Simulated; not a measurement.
Reactions of CH7FSSi2, SMILES `C[Si](F)([SiH3])S`.

Calculated with an electronic-structure code (gas phase, PBE0-D4/def2-TZVP geometries, no zero-point term in ΔE). CCSD(T)/CBS is the MP2 limit (def2-TZVPP, def2-QZVPP) plus CCSD(T) − MP2 in def2-TZVPP, frozen cores. This one scheme is used for every species. For As outer-core shells are correlated without core-valence functions, which leaves a few kJ/mol of doubt a bond. Scalar relativity is left out up to krypton. One conformer a species, not always the lowest.

Q: Order these by ΔE at CCSD(T)/CBS, lowest first. (Best estimate.)
A. `C[Si](F)([SiH3])S` + `OCS` → `OCS[SiH3]` + `C[SiH](F)S`
B. `C[Si](F)([SiH3])S` + `C=C=C(N)F` → `C=C=C(F)N[SiH3]` + `C[SiH](F)S`
C. `C[Si](F)([SiH3])S` + `C=C[Si](O)(O)S` → `C[Si](F)(S)S` + `C=C[Si](O)(O)[SiH3]`
D. `C[Si](F)([SiH3])S` + `N[AsH2]` → `N[AsH][SiH3]` + `C[SiH](F)S`
E. `C[Si](F)([SiH3])S` + `C[SiH2]N[SiH2]Cl` → `[SiH3][SiH2]N[SiH2]Cl` + `C[Si](C)(F)S`
F. `C[Si](F)([SiH3])S` + H₂S → CH₃SH + `F[SiH]([SiH3])S`
G. `C[Si](F)([SiH3])S` + `CB(C)O` → `C[Si](C)(F)S` + `CB(O)[SiH3]`

A: A (-64.6 kJ/mol), B (-53.9 kJ/mol), D (-28.7 kJ/mol), E (-0.8 kJ/mol), C (+7.3 kJ/mol), G (+19.3 kJ/mol), F (+66.7 kJ/mol).

Largest T1 diagnostic: 0.013, for `CB(O)[SiH3]`.

Wall times of runs on species here: PBE0-D4/def2-TZVP vibrational analysis (14 runs), 2.9 s to 6.3 min each. They ran on 2 to 4 threads of various Arm Neoverse and Intel Xeon processors (where recorded). Some shared hosts; development build.
